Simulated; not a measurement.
Kinetic energies: the exact non-interacting value of the Kohn-Sham orbitals and orbital-free approximations, as 100 (|E| - |E exact|)/|E exact|, negative where the magnitude is too small. Species: B4+ 1s1; Mg [Ne] 3s2; S4+ [Ne] 3s2; Zr4+ [Kr]. Method: non-relativistic Kohn-Sham, exchange-only LDA, spin-polarised, spherical densities, point nucleus; computed with a radial shooting solver on a logarithmic mesh with Libxc functionals. Every spin shell is full or empty, so the densities are truly spherical. Functionals are evaluated on that one density, not self-consistently.

| functional | B4+ | Mg | S4+ | Zr4+ |
|---|---|---|---|---|
| exact (hartree) | 12.2792 | 198.249 | 391.440 | 3530.38 |
| Thomas-Fermi | -8.37 | -7.96 | -7.34 | -5.67 |
| von Weizsacker | 0.00 | -33.87 | -38.44 | -55.23 |
| TF + vW | +91.63 | +58.17 | +54.22 | +39.10 |
| TF + vW/5 | +11.63 | +5.27 | +4.97 | +3.28 |
| LC94 | +2.24 | +0.03 | +0.18 | +0.06 |
| APBEK | +2.08 | +0.17 | +0.31 | +0.13 |
| revAPBEK | +2.97 | +0.59 | +0.68 | +0.33 |
| Pearson | -2.34 | -2.02 | -1.59 | -1.00 |
| LKT | +62.58 | +33.95 | +31.17 | +20.93 |
| PG1 | +55.25 | +27.70 | +25.29 | +16.51 |
| DePristo-Kress | +2.91 | -0.15 | +0.07 | -0.06 |
| Ernzerhof | +6.66 | +0.14 | +0.15 | -0.37 |

Timing: 4 timed runs behind this took 0.05 to 0.18 s of wall time each, on one thread (processor not recorded).
